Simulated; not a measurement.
Reactions of CH₅ClFNSi, SMILES `C[Si](N)(F)Cl`.

Program: an electronic-structure code. Geometries: PBE0-D4/def2-TZVP. ΔE: electronic, gas phase. CCSD(T)/CBS is the MP2 limit (def2-TZVPP, def2-QZVPP) plus CCSD(T) − MP2 in def2-TZVPP, frozen cores. This one scheme is used for every species, atoms too. Functionals use def2-TZVPP. B3LYP here is the variant with VWN-RPA as its local correlation; programs differ in this. Open shells (•) are unrestricted, without spin–orbit coupling. Spin–orbit coupling would lower the free atoms: a little for F. Bonds to Br are less sure, by a few kJ/mol each and by 10 to 20 or more in all where they break to atoms, as the def2 sets lack core-valence functions. Scalar relativity is left out up to krypton. Each species was taken in one conformer, which may not be the lowest.

```
                                                 reaction  PBE-D4 (kJ/mol)  ωB97M-V (kJ/mol)  B3LYP-D4 (kJ/mol)  MP2/CBS(def2) (kJ/mol)  CCSD(T)/CBS(def2) (kJ/mol)
                     `C[Si](N)(F)Cl` → F• + `C[Si](N)Cl`•              662               681                656                     717                         684
            `C[Si](N)(F)Cl` + H₂S → `C[Si](F)(S)Cl` + NH₃               -1                11                 10                       5                           8
`C[Si](N)(F)Cl` + `BB(O)Br` → `C[Si](F)(Cl)Br` + `BB(N)O`              -32               -33                -31                     -32                         -32
            `C[Si](N)(F)Cl` + NH₃ → `N[Si](N)(F)Cl` + CH₄              -65               -70                -73                     -72                         -70
                     `C[Si](N)(F)Cl` → `F[Si]Cl` + CH₃NH₂              296               308                302                     339                         318
   `C[Si](N)(F)Cl` + `C=CBr` → `N[Si](F)(Cl)Br` + propene              -92               -98                -96                    -103                        -100
            `C[Si](N)(F)Cl` + H₂O → `N[Si](O)(F)Cl` + CH₄              -99              -108               -110                    -107                        -106
                        `C[Si](N)(F)Cl` → `NC(F)[SiH2]Cl`              345               370                363                     394                         379
           `C[Si](N)(F)Cl` + HCl → `C[Si](N)(Cl)Cl` + H–F               41                50                 51                      39                          46
             `C[Si](N)(F)Cl` + CH₄ → `C[Si](C)(N)F` + HCl              108               110                112                     115                         109
```

Largest T1 diagnostic: 0.014, for `F[Si]Cl`.

Wall times of runs on species here (2 to 13 atoms): PBE-D4/def2-TZVPP single point (22 runs), 0.2 to 3.6 s each; B3LYP-D4/def2-TZVPP single point (22 runs), 0.25 to 10 s each; B97M-V/def2-TZVPP single point (21 runs), 0.45 to 13 s each; wB97M-V/def2-TZVPP single point (22 runs), 0.55 to 20 s each; PBE0-D4/def2-TZVP relaxation (22 runs), 0.6 to 59 s each; PBE0-D4/def2-TZVP vibrational analysis (21 runs), 0.8 s to 3.5 min each. They ran on 2 to 4 threads of various AMD EPYC, Arm Neoverse and Intel Xeon processors (where recorded). Some hosts were shared with other jobs. The program was a development build.
